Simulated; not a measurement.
All-electron atom: Cm in [Rn] 5f7 6d1 7s2.

Calculated with a radial shooting solver on a logarithmic mesh with Libxc functionals: scalar-relativistic Kohn-Sham, BLYP, spin-unpolarised, spherical densities, point nucleus.

Energy parts (hartree):
part                       energy
total                 -31227.0000
kinetic                37518.8688
electron-nucleus      -79766.0668
Hartree                11531.4844
exchange-correlation    -511.2864

Orbitals (lengths in bohr, moments of r in powers of bohr):
orbital  occ.  eigenvalue (hartree)       <r^4>
1s          2             -4740.523   1.547e-07
2s          2             -901.1723  0.00002074
2p          6             -735.9688  0.00001985
3s          2             -230.7244   0.0007305
3p          6             -185.3770   0.0009044
3d         10             -148.8407   0.0007023
4s          2             -60.33936     0.01444
4p          6             -45.56840     0.02057
4d         10             -31.67586     0.02550
4f         14             -17.27422     0.02739
5s          2             -13.75031      0.2456
5p          6              -9.08520      0.4112
5d         10              -4.43750      0.8113
6s          2              -2.05237       5.848
6p          6              -0.94558       15.54
5f          7              -0.24043       8.321
7s          2              -0.16210       440.2
6d          1              -0.06877       362.0

The highest occupied level is 6d at -1.871 eV. For comparison, the ionisation energy in NIST's Atomic Spectra Database is 5.992 eV (measured). In exact Kohn-Sham theory the highest level is minus the ionisation energy, but local and semilocal functionals leave it too shallow, through self-interaction and a potential that decays too fast; potentials with the right tail come closer.

Beside tabulated values, note that spin-unpolarised runs miss the spin-polarisation part of the exchange energy of open shells, and scalar-relativistic runs lack spin-orbit coupling.

Cost: the run behind this took 3.7 s on one thread (processor not recorded).
